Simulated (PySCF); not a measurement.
Isomers of [C7H10NO]+. Theory: PySCF 2.14.0, density-fitted response routines, TDDFT wB97X-D/def2-SVPD, vertical, gas phase, core orbitals frozen in the response. Geometries: PBE0-D3(BJ)/def2-SVP; one conformer of each isolated species. Triplets are in the Tamm–Dancoff approximation. Ions are computed without counter-ions or solvent.

A. `C=CCc1coc[n+]1C`
B. `c1c(C2CC2)[n+](co1)C`
C. `COc1cccc[n+]1C`
D. `C[n+]1ccc(cc1)OC`

Lowest singlet levels (six at most, fewer where fewer were computed) with oscillator strengths:

1. 225 nm (f 0.017); 221 nm (f 0.252); 189 nm (f 0.261); 178 nm (f 0.000); 172 nm (f 0.621); 160 nm (f 0.002)
2. 226 nm (f 0.109); 186 nm (f 0.243); 167 nm (f 0.003); 164 nm (f 0.161); 158 nm (f 0.009); 158 nm (f 0.001); T1 3.97 eV
3. 211 nm (f 0.060); 202 nm (f 0.071); 185 nm (f 0.156); 168 nm (f 0.117); 161 nm (f 0.204); 156 nm (f 0.034)
4. 250 nm (f 0.140); 200 nm (f 0.023); 176 nm (f 0.662); 172 nm (f 0.001); 166 nm (f 0.189); 157 nm (f 0.000)

**Question.** Which spectrum belongs to which structure?

**Answer.** 1 = D, 2 = B, 3 = A, 4 = C.
- A: S1 at 5.86 eV, HOMO→LUMO (68%), HOMO-1→LUMO (29%); Löwdin shares by element: HOMO carbon 82% or more (atoms not listed hold the other 19%); LUMO carbon 43% or more, nitrogen 21%, oxygen 21%; HOMO -13.33 and LUMO -4.09 eV.
- B: S1 at 5.49 eV, HOMO→LUMO (96%); Löwdin shares by element: HOMO carbon 65% or more (atoms not listed hold the other 35%); LUMO carbon 44% or more, oxygen 21%, nitrogen 21%; HOMO -13.50 and LUMO -4.00 eV.
- C: S1 at 4.97 eV, HOMO→LUMO (93%); Löwdin shares by element: HOMO carbon 49% or more, oxygen 20% (atoms not listed hold the other 31%); LUMO carbon 53% or more, nitrogen 17% (atoms not listed hold the other 30%); HOMO -13.68 and LUMO -4.48 eV.
- D: S1 at 5.50 eV, HOMO→LUMO+1 (56%), HOMO-1→LUMO (33%), HOMO→LUMO (9%); Löwdin shares by element: HOMO oxygen 27%, carbon 26% or more, nitrogen 15% (atoms not listed hold the other 32%); LUMO carbon 50% or more, nitrogen 18% (atoms not listed hold the other 32%); HOMO -13.79 and LUMO -4.24 eV.
B and D have S1 within 0.01 eV of each other; their strongest listed levels stand at 6.68 eV (f 0.243) and 7.21 eV (f 0.621).

Time and hardware: 4 timed runs behind this (TDDFT wB97X-D/def2-SVPD; inputs of 19 atoms) needed 57 s to 5.7 min of wall time each, on one thread of various Arm Neoverse and Intel Xeon processors (where recorded). Some hosts were shared, so the times are rough.
